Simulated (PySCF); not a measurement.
# Levels of Hs⁷¹⁺ from EOM-EA-GCCSD

Reference: closed-shell Hs⁷²⁺, [Kr]; one electron is added. Calculated with PySCF 2.14, two-component X2C-1e with screened spin-orbit coupling, an even-tempered Gaussian basis (17 s from 6.5 bohr⁻², ratio 2.6; 16 p from 8.5 bohr⁻², ratio 2.6; 11 d from 8.5 bohr⁻², ratio 2.6; 5 f from 8.7 bohr⁻², ratio 2.8); frozen [Ar] 3d10; the 110 highest virtual spinors dropped; of the others 74 kept and the rest restored at second order. No Breit or QED terms. Binding energies in eV.

```tsv
level	Koopmans	second order	EOM-CCSD
4d3/2	5312.2	5314.1	5314.1
4d5/2	5173.0	5174.7	5174.7
```

For comparison, the ionisation energy of Hs⁷¹⁺ is 5310 ± 60 eV (theoretical estimate listed by NIST; NIST Atomic Spectra Database, ionization energies).

Run time: the PySCF run behind this took 11 s on one thread of Arm Neoverse V1. The host was shared with other jobs, which can slow a run. Work shared with other runs, such as the integrals, isn't counted.
